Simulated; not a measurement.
Computed with an electronic-structure code on PBE0-D4/def2-TZVP structures; ΔE is electronic, products minus reactants. CBS: MP2 limit from def2 TZ/QZ plus the TZ coupled-cluster correction, frozen cores. This one scheme is used for every species. Functionals use def2-TZVPP. B3LYP here is the variant with VWN-RPA as its local correlation; programs differ in this. For Se outer-core shells are correlated without core-valence functions, which leaves a few kJ/mol of doubt a bond. Scalar relativity is left out up to krypton. Each species was taken in one conformer, which may not be the lowest.

`NC[Se][SiH3]` + `CF` → `FC[Se][SiH3]` + CH₃NH₂  (formal exchange of groups at the Se–C bond)

| level | ΔE (kJ/mol) | difference from CCSD(T)/CBS |
| --- | --- | --- |
| PBE-D4 | 6.9 | -3.4 |
| PBE0-D4 | 9.1 | -1.2 |
| B3LYP-D4 | 8.9 | -1.4 |
| ωB97X-V | 8.2 | -2.1 |
| ωB97M-V | 9.5 | -0.8 |
| B3LYP | 2.9 | -7.4 |
| MP2/def2-TZVPP | 14.4 | 4.1 |
| SCS-MP2/def2-TZVPP | 12.5 | 2.2 |
| CCSD/def2-TZVPP | 10.5 | 0.2 |
| CCSD(T)/def2-TZVPP | 11.3 | 1.0 |
| HF/def2-QZVPP | 5.8 | -4.5 |
| MP2/def2-QZVPP | 13.5 | 3.2 |
| SCS-MP2/def2-QZVPP | 11.6 | 1.3 |
| HF/CBS(def2) | 5.7 | -4.6 |
| MP2/CBS(def2) | 13.3 | 3.0 |
| CCSD/CBS(def2) | 9.5 | -0.8 |
| CCSD(T)/CBS | 10.3 | 0 |

Largest T1 diagnostic among the species: 0.011.

In def2-TZVPP, CCSD(T) changes the Hartree–Fock value by +4.8 kJ/mol (the triples alone add +0.8 kJ/mol) and MP2 changes it by +7.9 kJ/mol. The D4 term adds +6.0 kJ/mol with B3LYP and +3.2 kJ/mol with PBE0; it sums over pairs of atoms, weighted by their polarisabilities, and B3LYP, whose exchange is more repulsive, gets the larger term.

CCSD(T)/CBS has its own doubt, a few kJ/mol and more with outer-core shells, so smaller differences from it don't rank the levels.

Wall times of runs on species here (5 to 11 atoms): PBE-D4/def2-TZVPP single point (4 runs), 0.7 to 2.8 s each; B3LYP-D4/def2-TZVPP single point (4 runs), 0.8 to 5.5 s each; wB97X-V/def2-TZVPP single point (4 runs), 1.8 to 9 s each; MP2/def2-QZVPP single point (3 runs), 4.9 to 27 s each; PBE0-D4/def2-TZVP relaxation (4 runs), 4.2 to 35 s each; CCSD(T)/def2-TZVPP single point (4 runs), 1.5 s to 3.2 min each. They ran on 2 to 4 threads of AMD EPYC 7B13 or Arm Neoverse V2 (where recorded). Some hosts were shared with other jobs. The program was a development build.
